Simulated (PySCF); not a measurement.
Work out the structure from these simulated measurements.

Formula: C5H14BP.

| Quantity | Value |
| --- | --- |
| UV, strongest line | among the 10 lowest singlet transitions: S7 at 7.99 eV (155 nm, f = 0.053) [TDDFT PBE0/def2-SVPD] |
| NMR, other nuclei | isotropic shieldings of nuclei other than C and H, by class: 150 (1 B), 303 (1 P) ppm [GIAO PBE/pcSseg-1] |
| UV, first state | lowest singlet excitation: 7.39 eV (168 nm, f = 0.002) [TDDFT PBE0/def2-SVPD] |
| Dipole | 5.00 D [PBE0/def2-SVPD] |
| Valence photoelectron | vertical ionisation energy: 9.92 eV [ΔSCF PBE0/def2-SVPD] |
| Triplet | lowest triplet excitation (Tamm–Dancoff): 7.01 eV [TDA PBE0/def2-SVPD] |
| Rotational structure | rotational constants A, B, C: 2.750, 1.599, 1.183 GHz [PBE0-D3(BJ)/def2-SVP] |
| 13C NMR | chemical shifts (computed TMS as zero) by class: 22.3 (1 C), 12.0 (1 C), 5.8 (1 C), 3.2 (1 C), 2.2 (1 C) ppm [GIAO PBE/pcSseg-1] |
| XPS | P2p3/2 137.1, B1s 193.0, C1s 290.9, C1s 290.9, C1s 291.0, C1s 291.0, C1s 291.1, P1s 2150.7 eV [ΔSCF SCAN, pcX-2 on the ionised atom, pcseg-1 elsewhere, spin-free X2C, 2p3/2 from a spin–orbit splitting computed afterwards within the 2p shell] |

The electronic properties come from PySCF, for the isolated species, density fitting. Levels stand in brackets. The structure is a single PBE0-D3(BJ)/def2-SVP conformer in the gas phase; no vibrational or solvent corrections. Each NMR value is the plain mean over a class of atoms that symmetry, rotation or inversion makes alike.

Question: Give a SMILES that accounts for the data.

Answer: Numbering: `[BH3-:1][P@H+:2]([CH2:3][CH3:4])[CH:5]1[CH2:6][CH2:7]1`. 5 carbons fall into 5 classes; from least to most shielded: chain sp3 carbon bound to phosphorus [C3] (22.3 ppm), methyl carbon [C4] (12.0 ppm), three-membered-ring carbon [C7] (5.8 ppm), three-membered-ring carbon [C6] (3.2 ppm), ring sp3 carbon bound to phosphorus [C5] (2.2 ppm). The other shieldings belong to: 150 ppm, four-coordinate boron [B1]; 303 ppm, phosphorus bonded to B, 2 C and H [P2]. The core levels belong to: P2p3/2 137.1 eV, phosphorus bonded to B, 2 C and H [P2]; B1s 193.0 eV, four-coordinate boron [B1]; C1s 290.9 eV, three-membered-ring carbon [C7]; C1s 290.9 eV, sp3 carbon bound to phosphorus [C5]; C1s 291.0 eV, sp3 carbon bound to phosphorus [C3]; C1s 291.0 eV, three-membered-ring carbon [C6]; C1s 291.1 eV, methyl carbon [C4]; P1s 2150.7 eV, phosphorus bonded to B, 2 C and H [P2]. The optimised geometry has point group C1 and is an asymmetric top. Structure: `C1([P@@H+](CC)[BH3-])CC1`. Computed isomers that give other values at the same levels: `[BH3-][P+](C)(C)C1CC1` (vertical ionisation energy: 9.76 eV); `C[C@H]1C[C@H]([BH2-][PH3+])C1` (rotational constant A: 3.501 GHz; this holds for the one conformer computed). The assignments are read from this structure; whether some other isomer fits the data as well wasn't checked. The mirror image fits equally.

Shape of the structure used: `[BH3-:1][P@H+:2]([CH2:3][CH3:4])[CH:5]1[CH2:6][CH2:7]1`: B1–P2–C3–C4 179°, B1–P2–C5–C6 41°.

Cost: 6 timed runs behind this (inputs of 21 atoms) took 36 s to 6 min of wall time each (median 2 min), on one thread of Arm Neoverse V1 or Arm Neoverse V2 (where recorded). Of these: PBE/pcSseg-1 NMR shielding, 36 s; PBE0-D3(BJ)/def2-SVP geometry optimisation (2 runs), 90 s to 1.9 min each; TDDFT PBE0/def2-SVPD (2 runs), 5.9 to 6 min each. This isn't a like-for-like benchmark. Some hosts were shared with other jobs.
